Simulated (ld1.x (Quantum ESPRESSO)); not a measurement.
Pseudopotential generation for uranium: RRKJ, PBE, scalar-relativistic.

```
Element                 : uranium
Generator               : ld1.x (Quantum ESPRESSO) 7.5
Type                    : norm-conserving RRKJ (Kleinman–Bylander form)
Functional              : PBE
Relativity              : scalar-relativistic
Frozen core             : [Xe] 4f14 5d10 6s2
Valence charge          : 12
Reference configuration : 5f2 6p6 6d2 7s2 7p0
Partial waves           : 7s (bound): rc 3.05 bohr; 6p (bound): rc 2.70 bohr; 6d (bound): rc 0.85 bohr; 5f (bound): rc 1.10 bohr
Local potential         : all-electron potential smoothed inside 2.15 bohr (lloc = -1)
Core correction         : none
```

All-electron outer shells of the reference configuration (PBE, scalar-relativistic, ld1.x):

```
shell  level (eV)  outermost node (bohr)  outermost maximum (bohr)
   5d     -103.25                   0.43                      0.79
   6s      -50.63                   0.78                      1.34
   6p      -25.30                   0.88                      1.59
   5f       -6.34                   0.44                      1.04
   7s       -4.59                   1.73                      3.37
   6d       -3.10                   1.07                      2.29
   7p       -1.22                   2.17                      4.79
```

Question: Does this generation succeed?

Answer: No. ld1.x (Quantum ESPRESSO) 7.5 stopped with "compute_chi: n is too large": the Bessel-function wave could not be built (negative determinant in compute_phi), and the routine for χ then failed on it. The 6d radius of 0.85 bohr lies inside the outermost node of the all-electron wave at 1.07 bohr.

The run behind this lasted 0.18 s of wall time on one thread (processor not recorded).
